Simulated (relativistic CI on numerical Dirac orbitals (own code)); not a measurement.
Method of calculation: Dirac-Coulomb-Breit CI, separate exchange-only KLI orbitals for each configuration, QED by a radiative potential, unscaled Slater integrals (own radial code, finite nucleus).

CI space (outside the closed core 1s2): 2s2 2p5, 2s 2p6, 2s2 2p4 3s, 2s2 2p4 3p, 2s2 2p4 3d, 2p6 3s, 2p6 3p, 2p6 3d, 2s 2p5 3s, 2s 2p5 3p, 2s 2p5 3d, 2s2 2p4 4s, 2s2 2p4 4p, 2s2 2p4 4d, 2s2 2p4 4f, 2s2 2p3 3s2, 2s2 2p3 3s 3p, 2s2 2p4 5s, 2s2 2p3 3s 3d, 2s2 2p4 5p, 2s2 2p3 3p2, 2s2 2p4 5d, 2s2 2p4 5f, 2s2 2p4 5g, 2s2 2p3 3p 3d, 2s 2p5 4s, 2s 2p4 3s2, 2s2 2p3 3d2, 2s 2p5 4p, 2s 2p5 4d, 2s 2p5 4f, 2s 2p4 3s 3p, 2s 2p4 3s 3d, 2s 2p4 3p2, 2s 2p4 3p 3d, 2s 2p5 5s. Levels of other configurations are missing.

At this charge energies of transitions that change n are usually good to better than 1 %, and those within a shell (Δn = 0) to a few per cent.

Outline of the computed level scheme of Bk LXXXIX. Lowest level of each configuration: 2s2 2p5 2P°_3/2 at 0.0 eV; 2s 2p6 2S_1/2 at 5858.3 eV; 2s2 2p4 3s 4P_5/2 at 14409.7 eV; 2s2 2p4 3p 2D°_5/2 at 14626.0 eV; 2s2 2p4 3d 2F_7/2 at 16288.9 eV; 2s 2p5 3s 4P°_5/2 at 20191.0 eV; 2s 2p5 3p 2D_5/2 at 20412.2 eV; 2s2 2p4 4s 4P_5/2 at 21037.8 eV; 2s2 2p4 4p 2D°_5/2 at 21125.4 eV.

Some strong electric-dipole decays among the lowest 45 levels: 2s2 2p4 3d 2P_3/2 → 2s2 2p5 2P°_3/2 (6.2e+15 s⁻¹); 2s2 2p4 3d 2D_5/2 → 2s2 2p5 2P°_3/2 (5.4e+15 s⁻¹); 2s2 2p4 3d 2D_5/2 → 2s2 2p5 2P°_3/2 (3.0e+15 s⁻¹); 2s2 2p4 3d 2P_1/2 → 2s2 2p5 2P°_3/2 (2.3e+15 s⁻¹); 2s 2p5 3p 2P_1/2 → 2s2 2p5 2P°_3/2 (1.7e+15 s⁻¹); 2s 2p5 3p 2D_5/2 → 2s2 2p5 2P°_3/2 (1.7e+15 s⁻¹); 2s2 2p4 3d 4P_1/2 → 2s2 2p5 2P°_3/2 (1.3e+15 s⁻¹); 2s 2p5 3p 2D_3/2 → 2s2 2p5 2P°_3/2 (1.1e+15 s⁻¹).

LS names give the leading component of a level, which can be under half, so a name can repeat, a term be missing and a line seem to break the LS rules.

The run behind this took 4.1 s of wall time on one thread (processor not recorded).
